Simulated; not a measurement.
Cn, configuration [Rn] 5f14 6d10 7s2 (a chosen configuration; the ground configuration is not known). Method: scalar-relativistic Kohn-Sham, LDA (Slater exchange, Perdew-Wang correlation), spin-unpolarised, spherical densities, finite nucleus; Fermi nuclear charge, rms radius 6.07 fm (estimated from 0.836 A^(1/3) + 0.57 fm); computed with a radial shooting solver on a logarithmic mesh with Libxc functionals.

Normalised radial functions P(r) = r R(r), r in bohr:

r,6d
0.000626,0.0000
0.0007346,0.0000
0.000869,0.0000
0.001028,0.0000
0.001216,0.0000
0.001438,0.0001
0.001688,0.0001
0.001997,0.0002
0.002362,0.0003
0.002794,0.0004
0.003305,0.0006
0.003879,0.0009
0.004588,0.0014
0.005428,0.0021
0.006421,0.0032
0.007535,0.0048
0.008913,0.0072
0.01054,0.0108
0.01247,0.0160
0.01475,0.0234
0.01731,0.0333
0.02048,0.0474
0.02423,0.0661
0.02866,0.0898
0.0339,0.1183
0.03979,0.1485
0.04707,0.1798
0.05568,0.2045
0.06586,0.2137
0.07791,0.1969
0.09143,0.1485
0.1082,0.0608
0.1279,-0.0562
0.1513,-0.1782
0.179,-0.2674
0.2101,-0.2841
0.2485,-0.2043
0.294,-0.0316
0.3478,0.1847
0.4114,0.3632
0.4828,0.4229
0.5711,0.3275
0.6756,0.0865
0.7991,-0.2312
0.9453,-0.5361
1.109,-0.7464
1.312,-0.8484
1.552,-0.8336
1.836,-0.7344
2.155,-0.5990
2.549,-0.4476
3.016,-0.3100
3.567,-0.1982
4.22,-0.1160
4.952,-0.0634
5.858,-0.0300
6.929,-0.0124
8.197,-0.0044
9.697,-0.0013
11.38,-0.0003
13.46,-0.0001
15.92,0.0000

6d: eigenvalue -8.331 eV, 3 radial nodes at r = 0.118, 0.302, 0.709 bohr, <r> = 1.75 bohr, 90 % of the charge inside 2.69 bohr.

Time and hardware: the run behind this took 0.22 s of wall time on one thread (processor not recorded).
